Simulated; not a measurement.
Bh4+, 103 electrons, occupied as [Rn] 5f14 6d2 7d1 (not the ground configuration). All-electron calculation, Dirac Kohn-Sham, BLYP, spin-unpolarised, spherical densities, finite nucleus; open shells fill j = l - 1/2 first; Fermi nuclear charge, rms radius 5.97 fm (estimated from 0.836 A^(1/3) + 0.57 fm). Program: a radial shooting solver on a logarithmic mesh with Libxc functionals.

Radial electron density D(r) = 4 pi r^2 rho(r):

r (bohr)  D(r) (e/bohr)
0.001053          58.23
0.00145           80.48
0.002013          108.1
0.002772          137.6
0.003848          165.4
0.005299          182.8
0.007355          183.7
0.01013           169.7
0.01395           157.5
0.01936           170.3
0.02667           203.4
0.03702           211.8
0.05098           182.6
0.07021           187.6
0.09746           216.0
0.1342            168.2
0.1863            152.3
0.2566            157.6
0.3533            85.06
0.4905            64.66
0.6755            54.81
0.9377            30.29
1.291             14.71
1.793             4.607
2.469            0.9036
3.4              0.4284
4.719            0.2491
6.499           0.03583
9.022         0.0007039

D(r) has 5 maxima, at r = 0.00632, 0.0334, 0.0951, 0.228, 0.523 bohr, and minima at 0.0144, 0.0584, 0.165, 0.456 bohr, inside which lie 2.18, 10.63, 30.33, 63.71 electrons.

The calculation behind this needed 0.19 s of wall time on one thread (processor not recorded).
